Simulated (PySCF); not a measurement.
## Relatives of 3,3,3-trifluoroprop-1-yne: gas-phase deprotonation enthalpies (298 K, kJ/mol) at the best site tried

Level of theory: ωB97X-D3(BJ)/ma-def2-TZVP single points in PySCF, grid level 2; every species was optimised with PBE0-D3(BJ)/ma-def2-SVP. Enthalpies at 298.15 K use unscaled PBE0-D3(BJ)/ma-def2-SVP harmonic frequencies.

Starting point: 3,3,3-trifluoroprop-1-yne, `C#CC(F)(F)F` (C3HF3), 1491 (`[C-]#CC(F)(F)F`).

```tsv
molecule	value	change	site or products
1,1,1-trifluoroacetone, CC(=O)C(F)(F)F (C3H3F3O)	1474	-18	[CH2-]C(=O)C(F)(F)F
2,2,2-trifluoroethanol, OCC(F)(F)F (C2H3F3O)	1516	24	[O-]CC(F)(F)F
1,1,1-trifluoro-2-propanol, C[C@H](O)C(F)(F)F (C3H5F3O)	1516	25	CC([O-])C(F)(F)F
```

Gas phase, one low conformer a species, no spin-orbit coupling; the best conformer of a species may have been missed, which can turn small differences round.

**Question.** How does the value change on going from the starting point to trifluoroacetaldehyde, `O=CC(F)(F)F` (C2HF3O)?

**Answer.** It rises by 60 to 1552 (`O=[C-]C(F)(F)F`).

Differences come from unrounded values, so a last digit can differ from that of the printed terms.

Run times: 5 timed runs behind this (inputs of 7 to 12 atoms) needed 4 to 15 min of wall time each (median 6.6 min), on one thread of various Arm Neoverse and Intel Xeon processors. The hosts were shared with other jobs.
